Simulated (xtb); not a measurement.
C2HCl2, SMILES [C](=CCl)Cl (connectivity only; charge and spin as stated), charge +1, multiplicity 1. All values are semi-empirical tight-binding results from xtb (GFN2-xTB unless named), good for trends rather than for accurate numbers. Geometry optimised at GFN2-xTB. The multiplicity is an assumed one; other spin states were not compared. The isomer is the one that the SMILES or the coordinates give; other isomers of the formula were not compared.

Optimised geometry:

```xyz
5

Cl    -0.1528     2.1312     0.0000
C      0.2063     0.6225     0.0000
C      0.5942    -0.6008     0.0000
Cl    -0.2290    -2.0953     0.0000
H      1.6872    -0.7398     0.0000
```
Charge +1, spin multiplicity 1.

The point group as xtb finds it is Cs and the orbital gap is 1.32 eV. The zero-point energy comes out as 12.1 kcal/mol and the G − E(el) at 298.15 K (modified RRHO) comes out as -5.7 kcal/mol. The static polarisability (D4 model) comes out as 47.6 bohr³ and the solvation energy, GFN2-xTB/ALPB(water) comes out as -59.6 kcal/mol. The solvation energy, GFN2-xTB/ALPB(benzene) is -46.7 kcal/mol.

Computed atomic charges and the Wiberg bond orders between heavy atoms:
charges (e) Cl1 0.38, C2 0.17, C3 0.05, Cl4 0.13, H5 0.28. Bond orders Cl1–C2 1.61, C2–C3 1.94, C3–Cl4 1.05.
